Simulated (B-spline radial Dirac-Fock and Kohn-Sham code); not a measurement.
# Form factor and incoherent scattering function of Db⁶³⁺

System: dubnium as Db⁶³⁺, configuration 1s2 2s2 2p6 3s2 3p6 3d10 4s2 4p6 4d6 (predicted ground configuration).

Calculated with a radial finite-basis atomic code, using relativistic Hartree-Fock (Dirac-Fock) wave functions, averaged over the configuration. f₀ is the Fourier transform of the spherical electron density, S the Waller-Hartree incoherent function, and s = sin θ/λ.

```tsv
s (Å⁻¹)	f₀	S
0	42.000	0.000
0.05	41.975	0.022
0.1	41.901	0.087
0.15	41.777	0.195
0.2	41.605	0.344
0.25	41.385	0.534
0.3	41.119	0.762
0.35	40.808	1.026
0.4	40.454	1.325
0.45	40.060	1.656
0.5	39.626	2.015
0.6	38.652	2.809
0.7	37.553	3.683
0.8	36.351	4.615
0.9	35.069	5.584
1	33.731	6.570
1.1	32.360	7.558
1.2	30.976	8.537
1.4	28.249	10.434
1.6	25.680	12.228
1.8	23.353	13.911
2	21.311	15.490
2.5	17.428	19.009
3	14.834	21.904
3.5	12.884	24.226
4	11.196	26.129
5	8.350	29.192
6	6.442	31.607
```

f₀ starts at the number of electrons, 42, and has fallen to half at s ≈ 2.04 Å⁻¹. The sum of ⟨r²⟩ over the electrons is 1.352 bohr².
